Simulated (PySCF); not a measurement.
Al(F)2(Cl)(NH3) (AlClF2H3N), SMILES N.[Cl][Al]([F])[F] (of its parts, which are bonded in the computed structure), neutral, multiplicity 1.

The structure is a stationary point at B3LYP-D3(BJ)/def2-SVP.

Computed with PBE/def2-TZVP run with PySCF.

Symmetry labels are those of the subgroup Cs that the program uses (full group Cs).

Computed valence orbital energies around the gap with their symmetry:
```json
[
 {"orbital": "HOMO−7", "symmetry": "A\"", "energy (eV)": "-9.83"},
 {"orbital": "HOMO−6", "symmetry": "A'", "energy (eV)": "-9.40"},
 {"orbital": "HOMO−5", "symmetry": "A'", "energy (eV)": "-8.88"},
 {"orbital": "HOMO−4", "symmetry": "A\"", "energy (eV)": "-8.80"},
 {"orbital": "HOMO−3", "symmetry": "A\"", "energy (eV)": "-8.64"},
 {"orbital": "HOMO−2", "symmetry": "A'", "energy (eV)": "-8.49"},
 {"orbital": "HOMO−1", "symmetry": "A'", "energy (eV)": "-7.50"},
 {"orbital": "HOMO", "symmetry": "A\"", "energy (eV)": "-7.36"},
 {"orbital": "LUMO", "symmetry": "A'", "energy (eV)": "-1.36"},
 {"orbital": "LUMO+1", "symmetry": "A'", "energy (eV)": "0.32"},
 {"orbital": "LUMO+2", "symmetry": "A'", "energy (eV)": "0.69"},
 {"orbital": "LUMO+3", "symmetry": "A\"", "energy (eV)": "0.73"}
]
```
